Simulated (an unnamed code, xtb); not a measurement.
One start relaxed at several levels (xtb for GFN2-xTB, else the unnamed code in def2-TZVPD; correlated levels with the program's default frozen cores; the unnamed code runs restricted): [BH4]−, start shape: square pyramidal with the centre at the apex.

```xyz
5

B      0.1257     0.2664     0.2804
H     -0.0890     0.7355    -0.8064
H     -1.0668     0.1212     0.2154
H      0.0261    -0.8687     0.6661
H      1.0039    -0.2545    -0.3557
```
Charge -1, spin multiplicity 1.

The start has about C4v symmetry, which a relaxation tends to keep; saddle points are then followed down their imaginary modes, and whether a run stops on one can hang on numerical noise. Bonds are judged by distance (1.2 times the sum of covalent radii, 1.32 for bridging hydrogen, 1.5 where pieces are held stiffly; atoms across a flat four-ring of two O, N, S or halogen bridges, and doubly bridged s-block atoms, are not joined).

```csv
level,first stationary point,lowering from it (kcal/mol),final structure,point group,B–H bonds (Å),lowest mode (cm⁻¹),"rough cost (core-s, shared machine)"
GFN2-xTB,minimum,0.0,"same bonds, tetrahedral",Td,1.229,1169,-
HF,"saddle of order 2, 1194i, 1194i cm⁻¹",122.9,"same bonds, tetrahedral",Td,1.243,1177,8
CAM-B3LYP,"saddle of order 3, 919i, 919i, 518i cm⁻¹",106.1,"same bonds, tetrahedral",Td,1.235,1094,30
MP2,"saddle of order 2, 887i, 887i cm⁻¹",103.2,"same bonds, tetrahedral",Td,1.236,1096,30
CCSD(T),"saddle of order 3, 930i, 930i, 207i cm⁻¹",104.5,"same bonds, tetrahedral",Td,…,…,200
```

Question: Estimate the withheld CCSD(T) entries.

Answer: 
- CCSD(T), B–H bonds (Å): 1.241
- CCSD(T), lowest mode (cm⁻¹): 1084
